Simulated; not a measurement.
Task: Coulomb parameter of the 5f shell of the californium ion Cf+ in the model configuration [Rn] 5f10 7s1, as a second difference U = [E(n + 1) + E(n - 1) - 2 E(n)] / (1)^2 with all orbitals relaxed. "Bare": the charge of the atom changes with n. "Screened": the 7s shell takes up the change at fixed total charge, which measures U(5f,5f) + U(7s,7s) - 2 U(5f,7s). Method: scalar-relativistic Kohn-Sham, PBE, spin-unpolarised, spherical densities, finite nucleus; Fermi nuclear charge, rms radius 5.84 fm (estimated from 0.836 A^(1/3) + 0.57 fm); computed with a radial shooting solver on a logarithmic mesh with Libxc functionals. Estimate both.

Result: U(bare) = 12.233 eV, U(screened by 7s) = 3.759 eV, against the Slater integral F0(5f,5f) = 21.012 eV with frozen orbitals.

Run times: 5 timed runs behind this needed 0.18 to 1.1 s of wall time each (median 0.19 s), on one thread (processor not recorded).
